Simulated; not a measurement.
CH₄GeO, SMILES `C[O][GeH]`. Charge 0, multiplicity 1.

Z-matrix (Å, degrees):
```
C
O 1 1.406
H 1 1.096 2 111.7
H 1 1.094 2 109.5 3 120.8
H 1 1.094 2 109.4 3 -120.8
Ge 2 1.774 1 127.8 3 -0.2
H 6 1.619 2 95.3 1 0.0
```

Problem. List the harmonic frequencies (cm⁻¹, unscaled) at PBE0-D4/def2-TZVP. (Best estimate.)

Solution. The program gave: 134, 290, 334, 613, 795, 1123, 1174, 1190, 1464, 1486, 1492, 1819, 3011, 3086, 3094.

Problem. Is this a minimum?

Solution. Yes, all 15 modes are real.

Problem. Give the ideal-gas thermochemistry at 298.15 K and 1 bar (rigid rotor, harmonic oscillator; point group Cs, symmetry number 1).

Solution. Zero-point energy 126.2 kJ/mol; H(298) − E = 140.9 kJ/mol; entropy 292.9 J/(mol·K), of which translation 166.9, rotation 99.1, vibration 26.9; G(298) − E = 53.5 kJ/mol.

Problem. Rotational constants (cm⁻¹)?

Solution. 1.496, 0.1325, 0.1245.

Wall times of runs on this molecule (7 atoms): PBE0-D4/def2-TZVP relaxation, 17 s; PBE0-D4/def2-TZVP vibrational analysis, 74 s. They ran on 2 threads (processor not recorded). The program was a development build.
